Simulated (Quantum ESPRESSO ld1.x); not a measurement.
All-electron atom: Po XI in [Xe] 4f14 5d4 6s2 (not the ground configuration). All-electron calculation, scalar-relativistic Kohn-Sham, LDA (Slater exchange, VWN5 correlation), spin-polarised, spherical densities, point nucleus; open shells are filled with parallel spins first. Program: ld1.x of Quantum ESPRESSO 7.5.

Radial electron density D(r) = 4 pi r^2 rho(r):

| r (bohr) | D(r) (e/bohr) | spin D(r) |
|---|---|---|
| 0.0005975 | 6.643 | -0.0000169 |
| 0.00069 | 8.209 | -0.0000209 |
| 0.0007969 | 10.12 | -0.0000257 |
| 0.0009203 | 12.44 | -0.0000316 |
| 0.001063 | 15.24 | -0.0000386 |
| 0.001227 | 18.60 | -0.0000471 |
| 0.001418 | 22.60 | -0.0000572 |
| 0.001637 | 27.33 | -0.0000692 |
| 0.001891 | 32.85 | -0.0000834 |
| 0.002184 | 39.22 | -0.000100 |
| 0.002522 | 46.48 | -0.000119 |
| 0.002936 | 55.05 | -0.000143 |
| 0.00339 | 63.95 | -0.000169 |
| 0.003915 | 73.41 | -0.000199 |
| 0.004522 | 83.13 | -0.000235 |
| 0.005222 | 92.69 | -0.000277 |
| 0.006031 | 101.5 | -0.000328 |
| 0.006965 | 109.1 | -0.000389 |
| 0.008044 | 114.6 | -0.000461 |
| 0.00929 | 117.7 | -0.000541 |
| 0.01073 | 118.0 | -0.000607 |
| 0.01239 | 115.8 | -0.000607 |
| 0.01431 | 111.7 | -0.000414 |
| 0.01653 | 107.4 | 0.000252 |
| 0.01909 | 104.7 | 0.00194 |
| 0.02204 | 105.7 | 0.00570 |
| 0.02546 | 112.0 | 0.0134 |
| 0.0294 | 123.4 | 0.0279 |
| 0.03395 | 137.9 | 0.0540 |
| 0.03921 | 151.6 | 0.0977 |
| 0.04528 | 159.7 | 0.166 |
| 0.0523 | 158.7 | 0.265 |
| 0.06088 | 148.2 | 0.402 |
| 0.07031 | 134.8 | 0.550 |
| 0.0812 | 126.1 | 0.682 |
| 0.09378 | 127.8 | 0.747 |
| 0.1083 | 138.8 | 0.693 |
| 0.1251 | 149.7 | 0.497 |
| 0.1445 | 148.8 | 0.216 |
| 0.1668 | 131.9 | -0.00324 |
| 0.1927 | 107.1 | 0.0307 |
| 0.2225 | 89.57 | 0.416 |
| 0.257 | 88.13 | 1.02 |
| 0.2968 | 97.31 | 1.47 |
| 0.3427 | 102.4 | 1.40 |
| 0.3958 | 93.50 | 0.787 |
| 0.4571 | 73.11 | 0.103 |
| 0.5279 | 51.64 | 0.0737 |
| 0.6097 | 36.84 | 1.12 |
| 0.7041 | 28.98 | 2.96 |
| 0.8132 | 23.95 | 4.69 |
| 0.9391 | 18.68 | 5.41 |
| 1.085 | 13.12 | 4.82 |
| 1.263 | 8.236 | 3.30 |
| 1.458 | 5.048 | 1.80 |
| 1.684 | 2.909 | 0.746 |
| 1.945 | 1.458 | 0.223 |
| 2.246 | 0.5790 | 0.0414 |
| 2.594 | 0.1688 | 0.00243 |
| 2.996 | 0.03394 | -0.000881 |
| 3.46 | 0.004445 | -0.000250 |
| 3.996 | 0.0003571 | -0.0000289 |

D(r) has 4 maxima, at r = 0.0101, 0.0479, 0.133, 0.340 bohr, and minima at 0.0199, 0.0852, 0.241 bohr, inside which lie 1.87, 10.93, 30.05 electrons.

Time and hardware: the calculation behind this took 1.6 s of wall time on one thread (processor not recorded).
